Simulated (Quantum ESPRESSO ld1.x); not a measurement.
The numbers below are computed, except where a source is named.
Fm+, 99 electrons, occupied as [Rn] 5f12 7s1. Level of theory: scalar-relativistic Kohn-Sham, LDA (Slater exchange, VWN5 correlation), spin-unpolarised, spherical densities, point nucleus (ld1.x of Quantum ESPRESSO 7.5).

Normalised radial functions P(r) = r R(r), r in bohr:

r               6p       7p
0.0005019   0.0010   0.0003
0.0006967   0.0017   0.0005
0.0009671   0.0029   0.0008
0.001343    0.0048   0.0014
0.001864    0.0080   0.0023
0.002587    0.0132   0.0038
0.003592    0.0216   0.0063
0.004986    0.0349   0.0102
0.006921    0.0551   0.0160
0.009608    0.0836   0.0243
0.01334     0.1197   0.0349
0.01852     0.1563   0.0455
0.0257      0.1746   0.0508
0.03568     0.1432   0.0417
0.04953     0.0337   0.0097
0.06876    -0.1334  -0.0389
0.09545    -0.2379  -0.0692
0.1325     -0.1153  -0.0333
0.1839      0.1990   0.0582
0.2553      0.3161   0.0915
0.3545     -0.0547  -0.0177
0.4921     -0.4684  -0.1358
0.6831     -0.2223  -0.0554
0.9482      0.5023   0.1561
1.316       0.9193   0.2316
1.827       0.7684   0.0595
2.537       0.3877  -0.2454
3.521       0.1179  -0.4822
4.888       0.0192  -0.4971
6.786       0.0013  -0.3074
9.42        0.0000  -0.1072
13.08       0.0000  -0.0187

6p: eigenvalue -32.067 eV, 4 radial nodes at r = 0.0532, 0.151, 0.343, 0.760 bohr, <r> = 1.61 bohr, 90 % of the charge inside 2.34 bohr. 7p (empty): eigenvalue -5.260 eV, 5 radial nodes at r = 0.0531, 0.151, 0.341, 0.747, 1.96 bohr, <r> = 4.83 bohr, 90 % of the charge inside 7.03 bohr.

Run time: the calculation behind this took 1.6 s (wall time) on one thread (processor not recorded).
